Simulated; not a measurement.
Results at the PBE0-D4/def2-TZVP geometry: HOMO energy (B3LYP/def2-TZVPP) -6.66 eV; size of the dipole moment (PBE/def2-TZVPP) 3.21 D; HOMO–LUMO gap (ωB97M-V/def2-TZVPP) 10.25 eV.

Each molecule was computed in one conformer, which needn't be the lowest.

Task: Which molecule gave them?
A. `OC1=C[Se]1`
B. `N=C(N)BO`
C. `C=NB(N)O`
D. `B1C=NC1`

Result: B. The others give `OC1=C[Se]1`: -5.24, 1.53, 8.87; `C=NB(N)O`: -6.63, 2.57, 11.05; `B1C=NC1`: -6.99, 0.85, 10.41.

B3LYP here is the variant with VWN-RPA as its local correlation; programs differ in this.

Wall-clock times of runs on species here: PBE0-D4/def2-TZVP vibrational analysis (3 runs), 73 s to 1.9 min each. They ran on 2 threads of AMD EPYC 9B14 or Arm Neoverse V2. Shared hosts; development build.
